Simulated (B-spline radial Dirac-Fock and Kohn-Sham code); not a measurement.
The N7 (4f7/2) level from Ac to Hs

These are calculated numbers from a B-spline atomic structure program; the model is Dirac-Fock (average of configuration) total-energy differences with a finite nucleus, the Breit interaction including its frequency dependence, and self-energy and vacuum-polarisation corrections. Free neutral atoms, energies in eV. Electron correlation is not included. Relaxation, Breit and QED are contributions to the binding energy. "Screened" places the removed electron in the lowest shell with room, a model of an edge from the Fermi level; tabulated edges (Elam, Ravel and Sieber 2002) are for the standard state, and for monatomic gases they compare with the unscreened value. A dash: no value, or a hole state left out as unreliable.

```tsv
Z	element	binding	relaxation	Breit	QED	screened	tabulated edge
89	Ac	315.3	-14.7	0.41	0.15	310.0	319
90	Th	344.2	-15.0	0.41	0.15	338.0	333.1
91	Pa	362.6	-16.2	0.38	0.15	357.2	360
92	U	386.3	-16.8	0.37	0.16	380.8	377.4
93	Np	410.1	-17.3	0.35	0.16	404.7	403
94	Pu	428.7	-18.4	0.32	0.17	424.2	424
95	Am	452.8	-18.9	0.30	0.17	448.3	446
96	Cm	483.0	-18.9	0.31	0.18	477.7	470
97	Bk	501.7	-19.8	0.28	0.18	497.4	495
98	Cf	526.6	-20.3	0.26	0.19	522.4	520
102	No	629.2	-21.9	0.20	0.22	625.5	–
103	Lr	666.1	-21.8	0.20	0.23	659.2	–
104	Rf	697.4	-22.3	0.19	0.24	691.8	–
105	Db	732.4	-22.4	0.18	0.25	726.0	–
106	Sg	768.3	-22.5	0.17	0.27	761.0	–
107	Bh	804.8	-22.6	0.16	0.28	796.6	–
108	Hs	842.0	-22.7	0.15	0.29	833.0	–
```

Q: With what power of Z do the binding energy and the Breit term grow over this range?

A: Between the end points the binding energy grows as Z^5.08 and the Breit term as Z^-5.32.
